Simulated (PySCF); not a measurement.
Choosing a molecule for a target property.

Each SMILES stands for a single optimised conformer of the isolated species, non-relativistic unless stated. Electronic properties by PySCF.

The conformers computed, where there is a choice (atom-mapped SMILES and torsion angles):
- `[CH3:1][CH2:2][C@@H:3]1[CH2:4][P@H:5](=[O:6])[C@H:7]1[CH3:8]`: C1–C2–C3–C4 -67°
- `[CH3:1][O:2][CH2:3][P:4]([CH3:5])[CH:6]1[CH2:7][CH2:8]1`: C1–O2–C3–P4 -179°, O2–C3–P4–C5 48°, C3–P4–C6–C7 -166°
- `[CH3:1][CH2:2][P@@:3]1(=[O:4])[CH2:5][CH2:6][C@@H:7]1[CH3:8]`: C1–C2–P3–O4 56°
- `[CH2:1]=[CH:2][P@@:3]([CH3:4])(=[O:5])[CH:6]([CH3:7])[CH3:8]`: C1–C2–P3–C4 -122°, C2–P3–C6–C7 -66°
- `[F:1]/[CH:2]=[C:3]1\[C@@H:4]([CH2:5][F:6])[CH2:7][C@H:8]1[CH:9]([Cl:10])[Cl:11]`: C3–C4–C5–F6 175°, C7–C8–C9–Cl10 57°

The conformers of `C[C@@]1(C=O)CC=C[SiH2]S1` aren't listed.

Question: Wanted: HOMO energy below -7.4 eV (PBE0/pcSseg-1) and HOMO–LUMO gap above 7 eV (PBE0/pcSseg-1), at GFN2-xTB geometries. Which candidate meets both?
A. `COCP(C)C1CC1`
B. `C(C)[P@@]1(=O)CC[C@@H]1C`
C. `CC[C@@H]1C[P@H](=O)[C@H]1C`
D. `C[C@@]1(C=O)CC=C[SiH2]S1`
E. `C#Cc1cccc2c1C=CC2=C`

Answer: C. Computed values:
| species | HOMO energy | HOMO–LUMO gap |
| --- | --- | --- |
| CC[C@@H]1C[P@H](=O)[C@H]1C | -7.48 eV | 8.53 eV |
| C(C)[P@@]1(=O)CC[C@@H]1C | -7.35 eV | 8.17 eV |
| C[C@@]1(C=O)CC=C[SiH2]S1 | -7.01 eV | 6.13 eV |
| COCP(C)C1CC1 | -6.63 eV | 7.93 eV |
| C#Cc1cccc2c1C=CC2=C | -6.37 eV | 4.37 eV |

Question: Wanted: dipole moment between 2 D and 3.7 D (PBE0/pcSseg-1) and smallest rotational constant below 0.7 GHz (GFN2-xTB), at GFN2-xTB geometries. Which candidate meets both?
A. `F/C=C1\[C@@H](CF)C[C@H]1C(Cl)Cl`
B. `C1c2c(C#C)cccc2C(C=1)=C`
C. `CC[P@@]1(=O)CC[C@@H]1C`
D. `C([P@@](=O)(C)C=C)(C)C`
E. `CC[C@@H]1C[P@H](=O)[C@H]1C`

Answer: A. Computed values:
| species | dipole moment | smallest rotational constant |
| --- | --- | --- |
| C1c2c(C#C)cccc2C(C=1)=C | 1.26 D | 0.565 GHz |
| F/C=C1\[C@@H](CF)C[C@H]1C(Cl)Cl | 2.39 D | 0.466 GHz |
| C([P@@](=O)(C)C=C)(C)C | 3.63 D | 1.145 GHz |
| CC[P@@]1(=O)CC[C@@H]1C | 3.78 D | 1.202 GHz |
| CC[C@@H]1C[P@H](=O)[C@H]1C | 4.30 D | 0.871 GHz |

Cost: 7 timed runs behind this (PBE0/pcSseg-1 NMR shielding; inputs of 19 to 21 atoms) took 28 s to 2.4 min of wall time each (median 60 s), on one thread of various AMD EPYC and Intel Xeon processors (where recorded). Some hosts were shared with other jobs.
